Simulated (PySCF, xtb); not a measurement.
(E)-1,1-difluorobut-2-ene (C₄H₆F₂), SMILES C/C=C/C(F)F. One conformer was computed; it need not be the lowest.

Harmonic wavenumbers (cm⁻¹) from xtb 6.7.1 with GFN2-xTB at its own minimum, in rising order: 53, 161, 169, 189, 355, 414, 498, 641, 762, 908, 987, 994, 1006, 1039, 1122, 1139, 1242, 1264, 1277, 1294, 1398, 1468, 1475, 1732, 2848, 3009, 3023, 3049, 3071, 3089.

Q: What does PBE-D3(BJ)/def2-SVP (PySCF) give at its own minimum? (An estimate is asked for; the answer gives what the named calculation found.)

A: 87, 171, 194, 205, 362, 426, 529, 665, 792, 888, 962, 972, 1016, 1054, 1112, 1142, 1243, 1270, 1330, 1340, 1353, 1398, 1407, 1713, 2941, 2960, 3029, 3068, 3092, 3097. Paired by order, the mean absolute difference is 26 cm⁻¹ and the zero-point energies are 56.7 and 56.9 kcal/mol.
